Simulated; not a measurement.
Consider the silylene formation by 1,1-elimination: `CO[SiH](C)N` → `CO[Si]C` + NH₃.

Computed with an electronic-structure code on PBE0-D4/def2-TZVP structures; ΔE is electronic, products minus reactants. CCSD(T)/CBS adds triple-zeta CCSD(T) − MP2 to the extrapolated MP2 energy (def2 sets, frozen cores). This one scheme is used for every species. Functionals use def2-TZVPP. B3LYP here is the variant with VWN-RPA as its local correlation; programs differ in this. One conformer a species, not always the lowest.

`CO[SiH](C)N`:

Cartesian coordinates in Å:
```
C -1.563 0.249 1.249
O -0.775 1.122 0.481
Si 0.375 0.603 -0.582
C 1.716 -0.344 0.298
N -0.218 -0.415 -1.822
H -0.972 -0.254 2.024
H -2.043 -0.518 0.628
H -2.346 0.830 1.742
H 0.854 1.876 -1.171
H 2.101 0.231 1.143
H 2.549 -0.556 -0.377
H 1.347 -1.298 0.685
H -0.879 -0.109 -2.516
H -0.144 -1.416 -1.783
```

`CO[Si]C`:

Cartesian coordinates in Å:
```
C 0.766 -0.043 -1.358
O 0.870 -1.086 -0.419
Si 0.215 -1.348 1.068
C -0.856 0.207 1.345
H 0.372 -0.443 -2.296
H 0.112 0.763 -1.015
H 1.761 0.367 -1.550
H -1.632 0.312 0.578
H -0.256 1.125 1.331
H -1.352 0.146 2.317
```

NH₃:

Z-matrix (Å, degrees):
```
N
H 1 1.013
H 1 1.013 2 107.1
H 1 1.013 2 107.1 3 -114.5
```

```tsv
level	ΔE (eV)	difference from CCSD(T)/CBS
PBE-D4	2.41	-0.16
r2SCAN-D4	2.70	0.13
PBE0-D4	2.61	0.04
B3LYP-D4	2.49	-0.08
ωB97X-V	2.68	0.11
ωB97M-V	2.52	-0.05
B2PLYP	2.50	-0.07
PBE	2.33	-0.24
r2SCAN	2.68	0.11
PBE0	2.54	-0.03
B3LYP	2.36	-0.21
HF/def2-TZVPP	2.62	0.05
MP2/def2-TZVPP	2.69	0.12
SCS-MP2/def2-TZVPP	2.61	0.04
CCSD/def2-TZVPP	2.54	-0.03
CCSD(T)/def2-TZVPP	2.52	-0.05
HF/def2-QZVPP	2.63	0.06
MP2/def2-QZVPP	2.72	0.15
SCS-MP2/def2-QZVPP	2.64	0.07
HF/CBS(def2)	2.63	0.06
MP2/CBS(def2)	2.74	0.17
CCSD/CBS(def2)	2.59	0.02
CCSD(T)/CBS	2.57	0
```

Largest T1 diagnostic among the species: 0.014.

The D4 term adds +0.12 eV with B3LYP and +0.07 eV with PBE0; it sums over pairs of atoms, weighted by their polarisabilities, and B3LYP, whose exchange is more repulsive, gets the larger term. From PBE to PBE0 (25 % exact exchange), in def2-TZVPP and without D4, ΔE moves by +0.21 eV.

CCSD(T)/CBS has its own doubt, a few kJ/mol and more with outer-core shells, so smaller differences from it don't rank the levels.

Wall times of runs on species here (4 to 14 atoms): B3LYP-D4/def2-TZVPP single point (3 runs), 0.83 to 4.8 s each on 2 threads, plus one NVIDIA H100 GPU for one of the runs; r2SCAN-D4/def2-TZVPP single point (3 runs), 1.4 to 4.6 s each on 2 threads, plus one NVIDIA H100 GPU for one of the runs; B97M-V/def2-TZVPP single point (2 runs), 1.2 to 8.5 s each on 2 threads; PBE0-D4/def2-TZVP vibrational analysis (2 runs), 7.5 s to 2.7 min each on 2 threads. The processor was AMD EPYC 7R13 (where recorded). Some hosts and some GPUs were shared with other jobs. The program was a development build.
